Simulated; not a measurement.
The numbers below are computed, except where a source is named.
Species: the lead ion Pb4+. Configuration: [Xe] 4f14 5d10. Code: a radial shooting solver on a logarithmic mesh with Libxc functionals. Model: scalar-relativistic Kohn-Sham, XLYP, spin-unpolarised, spherical densities, finite nucleus; Fermi nuclear charge, rms radius 5.5012 fm.

Radial electron density D(r) = 4 pi r^2 rho(r):

r (bohr)  D(r) (e/bohr)
0.001502          21.90
0.002036          32.63
0.002738          46.67
0.00371           64.62
0.004988          84.04
0.006707          101.9
0.00909           113.2
0.01222           113.4
0.01656           105.2
0.02227           102.2
0.03018           119.0
0.04057           147.1
0.05455           153.5
0.07393           129.4
0.0994            125.2
0.1347            145.6
0.1811            118.5
0.2455            82.17
0.33              96.26
0.4437            79.95
0.6013            38.88
0.8085            26.26
1.096             19.24
1.473             8.787
1.996             2.264
2.684            0.3171
3.609           0.01767
4.891         0.0002124

D(r) has 4 maxima, at r = 0.0106, 0.0496, 0.138, 0.352 bohr, and minima at 0.0206, 0.0882, 0.251 bohr, inside which lie 1.87, 10.96, 30.12 electrons.

The run behind this took 0.21 s (wall time) on one thread (processor not recorded).
